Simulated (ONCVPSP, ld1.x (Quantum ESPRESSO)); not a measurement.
**Hardness and transferability of assorted potentials**

Generated with ld1.x 7.5 (TM, RRKJ, ultrasoft, PAW), atompaw 4.2 or ONCVPSP 4.0.1. The cutoff is in Ry: for ld1.x and atompaw files where the sum of valence levels is converged to 10 mRy in a Bessel basis, for ONCV files where the hardest occupied wave has 1 mHa per electron of residual kinetic energy. The error is the largest all-electron minus pseudo excitation energy over each file’s own test configurations (ionisations up to +4, promotions, holes and added fractions of an electron), all of which were solved. The labels leave out finer settings (local radius, basis sizes, second energies), which also bear on the numbers. Spin-polarised tests are not counted. The rows are a selection from randomly drawn settings: files with unsolved tests, undetermined cutoffs or missed reference levels are left out.

A true bound ghost makes a file unfit for plane-wave use even where its test errors are small: the radial tests pick states by their node count and pass the ghost by.

```tsv
element	potential	cutoff (Ry)	largest error (meV)	bound ghosts
Ne	ONCV, PBE, scalar-relativistic, rc 0.60/1.60 (sp), local smoothed, core correction yes, reference 2s2 2p5, qcut 12.7/10.7, projectors 2/3	146	+1197	none
S	ONCV, BLYP, scalar-relativistic, rc 1.35/1.75/1.45 (spd), local smoothed, core correction no, reference 3s2 3p4, qcut 4.6/4/5.8, projectors 2/1/3	39	+74	none
V	ONCV, PBE, scalar-relativistic, rc 1.60/1.50/1.50 (spd), local d, core correction no, reference 3s2 3p6 3d3 4s2, qcut 9.3/10/8.3, projectors 3/2/0	90	-4.8	none
Cd	PAW, LDA (PZ), scalar-relativistic, rc 2.20/3.00/1.70 (spd), local smoothed, core correction yes, reference 4d10 5s2 5p0	40	-572	none
Sn	ONCV, LDA (Perdew-Wang 92), scalar-relativistic, rc 1.05/1.65/1.30 (spd), local smoothed, core correction yes, reference 4s2 4p6 4d10 5s1 5p3, qcut 9.9/9.7/11.8, projectors 2/2/2	90	-5.2	none
Pt	ONCV, PBE, fully relativistic, rc 1.92/1.52/2.06/1.92 (spdf), local smoothed, core correction yes, reference 5s2 5p6 5d7, qcut 7.9/6.6/5.8/7.3, projectors 2/1/3/3	41	-119	p1/2
Th	ONCV, PBEsol, scalar-relativistic, rc 1.75/2.00/3.60/3.60 (spdf), local smoothed, core correction yes, reference 6s2 6p6 6d1, qcut 3.9/5/4.9/3.5, projectors 2/2/1/2	99	+25	s
U	ONCV, LDA (Perdew-Zunger), scalar-relativistic, rc 3.55/3.50/4.00/1.15 (spdf), local f, core correction yes, reference 5f3 6p6 6d1 7s1 7p1, qcut 1.7/3.3/4.6/9.3, projectors 2/2/1/0	187	-11	s, p, d
```

(1) Fill in the row for Ru: TM, PBE, fully relativistic, rc 2.05/1.35/1.45 (spd), local s, core correction yes, reference 4p6 4d7.5 5s0.5 5p0.

Results:

(1) cutoff 70 Ry, largest error -1014 meV, bound ghosts: none.

Time and hardware: 9 timed runs behind this took 2.3 to 7.5 s of wall time each (median 4.2 s), on one thread (processor not recorded).
